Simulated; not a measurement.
Start from `C=C=C(F)Cl` and change one atom or group to get `C=C=[C](F)[SnH3]`.

PBE0-D4/def2-TZVP geometries, multiplicity 1.

Elements past krypton have def2 core potentials.

```tsv
property	`C=C=C(F)Cl`
HOMO energy (B3LYP/def2-TZVPP) / eV	-7.16
LUMO energy (PBE/def2-TZVPP) / eV	-2.11
HOMO–LUMO gap (PBE0/def2-TZVPP) / eV	6.26
HOMO energy (PBE/def2-TZVPP) / eV	-6.12
size of the dipole moment (ωB97M-V/def2-TZVPP) / D	1.92
LUMO energy (ωB97M-V/def2-TZVPP) / eV	1.08
```

(1) What does the change do to each property? (Best estimate.)

Results:

(1) Computed: 
| property | `C=C=[C](F)[SnH3]` | shift |
| --- | --- | --- |
| HOMO energy (B3LYP/def2-TZVPP) / eV | -7.23 | -0.07 |
| LUMO energy (PBE/def2-TZVPP) / eV | -1.83 | 0.28 |
| HOMO–LUMO gap (PBE0/def2-TZVPP) / eV | 6.55 | 0.29 |
| HOMO energy (PBE/def2-TZVPP) / eV | -6.20 | -0.08 |
| size of the dipole moment (ωB97M-V/def2-TZVPP) / D | 1.74 | -0.18 |
| LUMO energy (ωB97M-V/def2-TZVPP) / eV | 1.00 | -0.08 |

With PBE0 the HOMO falls by 0.07 eV and the LUMO rises by 0.24 eV, so the gap widens by about 0.31 eV. PBE moves the HOMO by -0.08 eV and ωB97M-V by -0.09 eV. Dipoles are sizes alone; their direction can turn.

B3LYP here is the variant with VWN-RPA as its local correlation; programs differ in this.

Positive LUMOs are unbound, so they and the gaps depend on the basis.

Wall times of runs on species here (7 to 10 atoms): PBE0-D4/def2-TZVPP single point (2 runs), 1.9 to 3.8 s each on 2 to 4 threads; PBE0-D4/def2-TZVP vibrational analysis, 2 min on 2 threads. They ran on AMD EPYC 9R45 or Arm Neoverse V1. The hosts were shared with other jobs. The program was a development build.
